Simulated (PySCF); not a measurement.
C6H11O (SMILES C[C](C)CC(C)=O), doublet, geometry from GFN2-xTB.

Here is a job for PySCF.
```python
from pyscf import gto, scf, mp

mol = gto.M(
    atom='''
C    -0.97511288    1.58097870   -0.94203304
C    -0.96231969    0.53522561    0.11085503
C    -1.97227886   -0.54738907    0.09058227
C     0.15344713    0.42274369    1.07514839
C     1.00349514   -0.56158825    0.27571600
C     2.07304886    0.06860748   -0.57898108
O     0.77513768   -1.75479997    0.28390729
H    -1.96906957    2.02875190   -1.00777574
H    -0.25662568    2.37086978   -0.73304793
H    -0.75760249    1.16387695   -1.93176553
H    -2.62178701   -0.47275434   -0.77775111
H    -2.58934883   -0.52972765    0.99332890
H    -1.46799437   -1.52046669    0.07946754
H    -0.16180915   -0.03317521    2.01389098
H     0.67421938    1.36181235    1.24929421
H     1.65956405    0.85865389   -1.19986032
H     2.53323844   -0.68746312   -1.21024054
H     2.83443576    0.50655300    0.06547593
''',
    basis='sto-3g',
    spin=1,
    verbose=4,
)

mf = scf.UHF(mol)
mf.kernel()

pt = mp.MP2(mf)
pt.kernel()
print('E(MP2) = %.10f' % pt.e_tot)
```

What does this run give for the MP2 correlation energy, SCF-reference dipole moment, SCF-reference Mulliken (on the basis functions themselves) charges in atom order, SCF-reference HOMO energy?


| Property | Result |
|---|---|
| MP2 correlation energy | -0.3533 Eh |
| SCF-reference dipole moment | 1.88 D |
| SCF-reference Mulliken (on the basis functions themselves) charges in atom order | C1 -0.19, C2 0.03, C3 -0.20, C4 -0.15, C5 0.21, C6 -0.21, O7 -0.24, H8 0.06, H9 0.06, H10 0.06, H11 0.06, H12 0.06, H13 0.07, H14 0.07, H15 0.06, H16 0.07, H17 0.08, H18 0.07 |
| SCF-reference HOMO energy | -6.73 eV |

These values belong to the state on which the SCF converged, which isn't the lowest UHF state: the SCF passed through lower energies (-304.62597 Eh at cycle 9) before it settled at -304.62570 Eh. The lowest state's values can differ.
